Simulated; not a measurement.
CaF₂, triplet, geometry from GFN2-xTB of the parent state (such geometries of metal compounds can be far from the true shape) (a higher spin typed on purpose: for a closed-shell molecule this is an excited state).

The program was given this input:
Input:
```yaml
crystal:
  periodic: [false, false, false]
  atoms:
    - {symbol: Ca, position_ang: [0.48463727, -0.07969732, -0.18176975]}
    - {symbol: F, position_ang: [-0.72534756, 1.23563849, -0.79918929]}
    - {symbol: F, position_ang: [-0.35162414, -1.05853334, 1.20312207]}
basis:
  gaussian:
    orbitals: pcseg-1.json
hamiltonian:
  xc: blyp
magnetization: {spin_polarized: false, initial_magnetization: 2}
```
The basis file holds pcseg-1 in the JSON format of the Basis Set Exchange.

The run is restricted open-shell, so <S^2> is exactly 2 by construction.

What is the computed total energy (BLYP/pcseg-1)?

-877.1013 Eh

Roughly what does it cost on one core?

around 11 core-seconds (rough).
